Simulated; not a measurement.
**Four-centre ligand exchange**

Start structure (CH8OSSi, singlet), relaxed at PBE0-D4/def2-TZVP:

```
12
angstrom
Si -1.0877 0.9715 1.1143
O -0.1383 0.0386 0.1428
C -0.6701 -0.9919 -0.6650
H -2.0949 1.7120 0.3056
H -0.1739 1.9130 1.7989
H -1.8120 0.1266 2.1032
H 1.9703 -0.0516 -0.1129
S 3.2015 -0.4112 -0.5254
H -1.3671 -0.5918 -1.4095
H 0.1585 -1.4757 -1.1845
H -1.1913 -1.7420 -0.0602
H 3.2051 0.5025 -1.5073
```

The step: CH₆OSi ([CH3][O][SiH3]) + H₂S → SiH₄S ([SiH3][SH]) + CH₄O ([CH3][OH]); bonds formed: Si1–S8, O2–H7; bonds broken: Si1–O2, H7–S8. Computed with an electronic-structure code (basis: def2-TZVPP and def2-QZVPP); correlated methods freeze the cores. Extrapolation: Hartree–Fock as exp(−7.88 √X), correlation as X^−2.97. Energies below are by CCSD(T) at an estimated basis limit (MP2 extrapolated from triple and quadruple zeta, plus CCSD(T) − MP2 in triple zeta).

Task: What are the electronic barrier and the energy of the step, from the start structure to the end structure? (Judge from chemistry; the value comes from the calculation.)

Result: By the calculation: Barrier 1.299 eV; step energy 0.314 eV (uphill); reverse barrier, their difference, 0.986 eV. Barrier and step energy count from the start structure, the reverse barrier from the end structure.

The saddle point: One imaginary mode of 233i cm⁻¹.
```tsv
pair	start (Å)	saddle (Å)	end (Å)
Si1–S8	4.80	2.55	2.15
O2–H7	2.13	1.06	0.96
Si1–O2	1.65	1.82	3.35
H7–S8	1.35	1.84	2.50
```

Zero-point energy (harmonic, PBE0-D4): ZPE is 2.286 eV at the start and 2.330 eV at the saddle, so the barrier goes from 1.299 to 1.343 eV.

T1 diagnostic: at most 0.012.

Labels in which every atom is bracketed show which atoms are joined, not bond orders.

For scale, one of the runs: CCSD(T)/def2-TZVPP, 258 basis functions, launched by `dft run in.yaml --threads 4 --pin off --events-out ev --progress --plain --max-ram 9574MiB`. The run took 2.7 min on 4 CPU threads of an Intel Xeon (shared host), with 5.7 GiB of host memory at its peak.
